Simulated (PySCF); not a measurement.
# Correlation energy of No⁸⁴⁺ (nobelium, charge +84)

[Ar], closed-shell 1S. All numbers are calculated (PySCF 2.14, no relativity, point nucleus, in an uncontracted even-tempered set (16 s from 32 bohr⁻², ratio 2.5; 10 p from 42 bohr⁻², ratio 2.5; 4 d from 160 bohr⁻², ratio 2.7; 4 f from 250 bohr⁻², ratio 2.7)). Frozen: 1s2; 16 electrons correlated; the 17 highest virtual orbitals of each spin left out.

| level | correlation energy (mhartree) |
| --- | --- |
| CCSD | -667.11 |
| (T) | -0.55 |
| CCSD(T) | -667.66 |

Diagnostics: T1 = 9.6e-05, D1 = 0.0002, largest double amplitude 0.010.

A non-relativistic calculation at this Z misses sizeable relativistic shifts.

Cost of the coupled-cluster step: roughly 9 core-seconds, for 16 correlated electrons.

At this charge a non-relativistic calculation is a model, useful for the Z dependence of the correlation energy.
